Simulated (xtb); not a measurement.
IPb, quartet, geometry from GFN2-xTB of the parent state (such geometries of metal compounds can be far from the true shape) (an excited state, since the ground state of PbI is a doublet; xtb's electronic smearing spreads one hole over three nearly degenerate orbitals, with occupations of 1.67, 1.66 and 1.66, so the values below belong to no single configuration).

Input for xtb:
```
$ xtb mol.xyz --gfn 2 --chrg 0 --uhf 3 --json

# file mol.xyz
2

Pb    -0.00000000    -0.00000000    -1.09402383
I      0.00000000     0.00000000     1.69264065
```

**Question.** Estimate the dipole moment that xtb 6.7.1 with GFN2-xTB returns for this input.

**Answer.** 0.88 D

**Question.** Predict the total energy from GFN2-xTB.

**Answer.** -5.969651 Ha

**Question.** Give the partial charges in atom order at the level GFN2-xTB.

**Answer.** Pb1 -0.06, I2 0.06
